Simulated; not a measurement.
All-electron atom: the francium ion Fr+ in [Rn]. All-electron calculation, Dirac Kohn-Sham, PBEsol, spin-unpolarised, spherical densities, point nucleus. Program: a radial shooting solver on a logarithmic mesh with Libxc functionals.

Radial electron density D(r) = 4 pi r^2 rho(r):

r (bohr),D(r) (e/bohr)
0.001105,19.80
0.001296,24.51
0.001521,30.16
0.001785,36.87
0.002095,44.71
0.002458,53.71
0.002908,64.36
0.003413,75.45
0.004005,87.13
0.0047,98.89
0.005515,110.0
0.006472,119.6
0.007656,127.0
0.008984,130.7
0.01054,130.8
0.01237,127.5
0.01452,122.2
0.01704,117.3
0.01999,115.5
0.02365,119.9
0.02776,130.6
0.03257,145.5
0.03822,159.4
0.04486,166.0
0.05264,161.5
0.06227,147.7
0.07307,135.3
0.08575,133.7
0.1006,144.5
0.1181,157.1
0.1386,155.6
0.1639,133.2
0.1924,106.1
0.2258,93.95
0.2649,101.1
0.3109,110.6
0.3648,103.6
0.4316,78.38
0.5065,53.11
0.5944,38.60
0.6975,33.33
0.8185,29.54
0.9605,23.35
1.127,16.38
1.333,10.98
1.565,8.105
1.836,6.319
2.155,4.692
2.529,3.062
2.968,1.680
3.51,0.7214
4.119,0.2581
4.834,0.07282
5.673,0.01553
6.657,0.002372
7.813,0.0002464

D(r) has 4 maxima, at r = 0.00973, 0.0456, 0.127, 0.318 bohr, and minima at 0.0195, 0.0804, 0.228 bohr, inside which lie 2.05, 10.93, 30.10 electrons.

The calculation behind this took 0.29 s (wall time) on one thread (processor not recorded).
